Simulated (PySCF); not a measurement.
# From computed data to an observable: chemical shift, span and skew from a shielding tensor

C2HCl2, SMILES Cl[C]=CCl (connectivity only; charge and spin as stated), charge +1, multiplicity 1. Atoms are numbered in the order given.

```xyz
5

Cl    -0.1970    -2.0499     0.0000
C      0.3401    -0.5758     0.0000
C      0.7743     0.6506     0.0000
Cl    -0.3059     1.9745     0.0000
H      1.8642     0.8341     0.0000
```
Charge +1, spin multiplicity 1.

Geometry: B3LYP-D3(BJ)/def2-SVP. The spin state was assumed, not searched. The isomer is the one that the SMILES or the coordinates give; other isomers of the formula were not compared.

GIAO shieldings from B3LYP/pcSseg-2 (PySCF), non-relativistic, no solvent. The symmetric part of the tensor of C2 has the principal values -642.9, -205.3, 14.7 ppm. The same nucleus in TMS has σ = 181.3 ppm at this level (PySCF, at its B3LYP-D3(BJ)/def2-TZVP geometry). Without spin–orbit terms, shifts of atoms bonded to Cl or Br come out too high.

### Question
Work out the isotropic shielding, the ¹³C shift against TMS, the span and the skew.

### Answer

σ(iso) = (σ11 + σ22 + σ33)/3 = -277.8 ppm. δ = σ(ref) − σ(iso) = 181.3 − (-277.8) = 459.1 ppm.
Span Ω = σ33 − σ11 = 657.6 ppm. Skew κ = 3(σ(iso) − σ22)/Ω = -0.33. Tumbling in solution averages the tensor to δ; in a static solid the shielding alone would spread this spin-1/2 line over Ω.
